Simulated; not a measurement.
Reaction (formal exchange of groups at a B–H bond): `BNC` + `FC(F)(F)CBr` → `CNBCBr` + trifluoromethane

Isolated molecules relaxed with PBE0-D4/def2-TZVP; ΔE leaves out vibrations. CCSD(T)/CBS adds triple-zeta CCSD(T) − MP2 to the extrapolated MP2 energy (def2 sets, frozen cores). This one scheme is used for every species. For Br outer-core shells are correlated without core-valence functions, which leaves a few kJ/mol of doubt a bond. Scalar relativity is left out up to krypton. Each species was taken in one conformer, which may not be the lowest.

```csv
level,ΔE (eV)
SCS-MP2/def2-QZVPP,-0.36
MP2/CBS(def2),-0.38
```

(1) What does CCSD(T)/CBS give? (An estimate is asked.)

Largest T1 diagnostic among the species: 0.012.

Results:

(1) Computed: -0.35 eV. The listed levels differ from it by -0.01, -0.03 eV.

In def2-TZVPP, CCSD(T) changes the Hartree–Fock value by −0.04 eV (the triples alone add −0.00 eV) and MP2 changes it by −0.06 eV.

CCSD(T)/CBS has its own doubt, a few kJ/mol and more with outer-core shells, so smaller differences from it don't rank the levels.

Wall-clock times of runs on species here (5 to 12 atoms): PBE0-D4/def2-TZVPP single point (4 runs), 0.65 to 4.2 s each; CCSD(T)/def2-TZVPP single point (4 runs), 4.3 s to 7.2 min each. They ran on 4 threads of various Arm Neoverse and Intel Xeon processors. The hosts were shared, so the times are rough. The program was a development build.
